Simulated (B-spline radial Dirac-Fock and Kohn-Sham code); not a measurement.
## Kohn-Sham estimates against Dirac-Fock for the levels of U⁷⁸⁺

System: the U⁷⁸⁺ ion, 1s2 2s2 2p6 3s2 3p2.

The density-functional columns are spherical, spin-unpolarised Dirac-Kohn-Sham results without Breit or QED terms: −ε is minus the orbital energy of the initial state and ΔSCF the difference of two total energies. The reference in the last column comes from relaxed Dirac-Fock hole states (ΔSCF) with Breit and QED corrections and a finite nucleus. All numbers are from a radial B-spline solver, in eV; a selection of levels is shown. For the 1s level of heavy atoms much of the gap between ΔSCF and the reference is the Breit and QED part, -726.6 eV here; for other levels the error of the functional can be larger.

```
level    LDA −ε  LDA ΔSCF  Dirac-Fock
   1s  123067.5  123907.0    123178.1
   2s   28744.0   28951.1     28955.9
2p1/2   28102.1   28359.7     28226.4
2p3/2   24185.6   24396.5     24347.7
   3s   11612.4   11696.3     11667.5
   3p   10665.4   10749.5     10727.9
```

Values without a named source are computed, but for edge energies of neutral atoms, which are taken from tables.
